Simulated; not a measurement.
Results of a calculation; reference values are marked as such.
The radium ion Ra2+ inside a hard spherical wall (all orbitals vanish at R), configuration held at [Rn] and not refilled when levels cross. Level of theory: scalar-relativistic Kohn-Sham, LDA (Slater exchange, Perdew-Wang correlation), spin-polarised, spherical densities, finite nucleus; Fermi nuclear charge, rms radius 5.7211 fm (a radial shooting solver on a logarithmic mesh with Libxc functionals). Eigenvalues in eV for spin up, with the zero of energy where the potential of the charges vanishes at infinity; a dash marks a level that is unbound or too diffuse for the functional's potential to be trusted. A positive occupied level is held by the wall or, in an anion where self-interaction has pushed it up, behind a barrier. The pressure on the wall is -dE/dV.

R (bohr)  E (hartree)  kinetic (hartree)    e(5p)    e(5d)    e(6s)    e(6p)  e(7s, empty)  e(6d, empty)  pressure (GPa)
free      -24949.6265          28803.812  -172.15  -81.773  -47.513  -28.870       -12.653       -11.803               0
12        -24949.6265          28803.812  -172.15  -81.773  -47.513  -28.870       -12.653       -11.803        < 0.0001
8         -24949.6265          28803.812  -172.15  -81.772  -47.513  -28.869       -12.556       -11.770         0.00113
7         -24949.6264          28803.814  -172.15  -81.766  -47.507  -28.864       -12.299       -11.676          0.0183
6         -24949.6247          28803.836  -172.09  -81.711  -47.461  -28.817       -11.431       -11.333           0.282
5         -24949.6073          28804.016  -171.69  -81.325  -47.146  -28.479        -8.519       -10.085            4.15
3.5       -24949.0712          28807.621  -166.40  -76.276  -42.899  -23.166        14.798         0.896             233
3         -24947.9508          28813.634  -160.15  -70.425  -37.181  -15.410        41.488        14.117             970
2.5       -24944.3849          28830.264  -147.61  -58.742  -22.867    4.119        99.303        44.067            4610
2         -24931.5601          28883.220  -120.33  -32.043   20.171   60.494        238.86        120.30           27700
1.5       -24875.0303          29082.980  -49.665   47.136   182.34   255.50        639.80        349.36          239000

Timing: 11 timed runs behind this took 0.35 to 0.42 s of wall time each (median 0.39 s), on one thread of Arm Neoverse N1. The hosts were shared with other jobs, which can slow a run.
